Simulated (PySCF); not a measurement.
C2F5, charge +1, singlet, geometry from GFN2-xTB (a state made from the parent by changing its charge). Base run: HF/STO-3G (PySCF).

Input for PySCF:
```python
from pyscf import gto, scf

mol = gto.M(
    atom='''
F     1.338766   -1.305678   -0.134263
C     0.894708   -0.142957   -0.053038
F     1.692318    0.728383    0.347325
C    -0.677091    0.143629   -0.109560
F    -0.945451   -0.114696    1.178527
F    -0.935542    1.380275   -0.396664
F    -1.295168   -0.688732   -0.886526
''',
    basis='sto-3g',
    charge=1,
    spin=0,
    verbose=5,
)

mf = scf.RHF(mol)
mf.kernel()
mo_i, mo_e, stable_i, stable_e = mf.stability(internal=True, external=True, return_status=True, nroots=6, tol=1e-6)
print('internally stable:', stable_i, ' externally stable:', stable_e)
if not stable_e:
    umf = mf.to_uhf() if not hasattr(mf, 'xc') else mf.to_uks()
    umf.scf_summary = {}
    umf.kernel(umf.make_rdm1(mo_e, umf.mo_occ))
```

The bond that is stretched is that between atoms 5 and 4. A test that says stable can miss a lower solution.

Each row names what was changed in the base input (with any setting that the change needs).

```
change       ΔE vs base (eV)  <S^2>  E after following the instability (Eh)  <S^2> there  HOMO-LUMO gap (eV)   stability test says        outcome
-----------  ---------------  -----  --------------------------------------  -----------  ------------------  --------------------  -------------
base                    0.00  0.000                                       -            -               14.74                stable      converged
bond × 1.25             1.37  0.000                              -564.64937         0.28               13.13  external instability      converged
bond × 1.5              4.17  0.000                              -564.62370         0.85               10.84  external instability      converged
bond × 1.8              6.88  0.000                              -564.61774         0.99                8.00  external instability      converged
bond × 2.2                 -      -                                       -            -                   -                     -  not converged
bond × 3.0                 -      -                                       -            -                   -                     -  not converged
```

Where a bond breaks into two radicals, a solution with restricted orbitals usually stops being the lowest and lies too high; an unrestricted one lies lower at the price of spin contamination, which <S^2> shows.
